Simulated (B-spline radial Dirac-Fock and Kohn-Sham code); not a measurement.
Md²⁺: N4-O23O23 lines in intermediate coupling

System: mendelevium as Md²⁺, configuration 1s2 2s2 2p6 3s2 3p6 3d10 4s2 4p6 4d10 4f14 5s2 5p6 5d10 5f13 6s2 6p6, inside a Watson sphere of charge -2 and radius 1.6 Å (a model of the Madelung potential; inside it an electron's potential energy is raised by 18.0 eV).

Method: Dirac-Fock energy differences between relaxed states, corrected for Breit and QED terms. Computed with a radial finite-basis atomic code. The two-hole levels come from diagonalising the Coulomb interaction among the jj configurations; intensities are independent-particle Coulomb rates. Kinetic energies are from the vacuum level. No correlation. Open outer shells are spectators and are not coupled to the holes.

| kinetic energy (eV) | J | leading jj holes (weight) | leading LS term (weight) | intensity (%) |
| --- | --- | --- | --- | --- |
| 304.9 | 0 | O2O2 (1.00) | ³P0 (0.64) | 22.4 |
| 408.7 | 2 | O2O3 (1.00) | ¹D2 (0.69) | 58.6 |
| 411.9 | 1 | O2O3 (1.00) | ³P1 (1.00) | 1.9 |
| 506.7 | 0 | O3O3 (1.00) | ¹S0 (0.64) | 1.5 |
| 513.0 | 2 | O3O3 (1.00) | ³P2 (0.69) | 15.7 |

The strongest line, by its leading LS label ¹D2, lies at 408.7 eV. The mean weight of the leading component is 1.00 in jj and 0.73 in LS coupling, so jj labels describe these levels better.
